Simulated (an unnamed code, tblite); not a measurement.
Experiment: gas-phase ionisation energy of tetracene (C18H12), 6.97 eV (first ionization energy, quoted experimental value). Source: an earlier  measurement quoted in Significance of Competitive Reactions in an Atmospheric Pressure Chemical Ionization Ion Source: Effect of Solvent, 2022 (pmc:9164235).

Computed vertical ionisation energy of tetracene (C18H12). Total charge 0; singlet. The ion is a doublet. Geometry: PBE-D4/def2-SVP. The unnamed code on 8 threads of Intel Xeon Platinum 8259CL on a shared host (xTB through tblite); times are rough and summed over both states.

Cartesian coordinates in Å:
```
C -0.322 0.223 -4.950
C -0.001 1.597 -4.702
C 0.195 2.047 -3.413
C 0.082 1.156 -2.293
C 0.276 1.585 -0.973
C 0.164 0.700 0.127
C 0.358 1.126 1.463
C 0.245 0.243 2.546
C 0.441 0.667 3.904
C 0.323 -0.223 4.950
C 0.001 -1.597 4.702
C -0.195 -2.047 3.413
C -0.083 -1.156 2.293
C -0.277 -1.585 0.973
C -0.165 -0.700 -0.127
C -0.359 -1.126 -1.463
C -0.245 -0.243 -2.546
C -0.440 -0.667 -3.904
H -0.475 -0.118 -5.985
H 0.090 2.293 -5.550
H 0.442 3.103 -3.220
H 0.524 2.642 -0.782
H 0.606 2.183 1.654
H 0.689 1.724 4.092
H 0.477 0.118 5.985
H -0.088 -2.293 5.550
H -0.443 -3.103 3.220
H -0.525 -2.642 0.782
H -0.606 -2.182 -1.654
H -0.688 -1.724 -4.092
```

The xTB rows come from tblite. LC-ωPBE has ω = 0.4 bohr⁻¹. Single mean-field runs in def2-TZVP are fitted with def2-universal-jkfit.

```
                          level  wall time  ionisation energy (eV)  computed − measured (eV)
                       GFN2-xTB          -                   11.61                      4.64
                       GFN1-xTB          -                   12.56                      5.59
               PBE-D4/def2-TZVP       26 s                    6.57                     -0.40
              PBE0-D4/def2-TZVP       65 s                    6.64                     -0.33
LC-ωPBE/def2-TZVP (with forces)       88 s                    6.84                     -0.13
```

Closest: LC-ωPBE/def2-TZVP. Raw xTB energies of ions are shifted by several eV. The computed values are electronic, without zero-point energy.
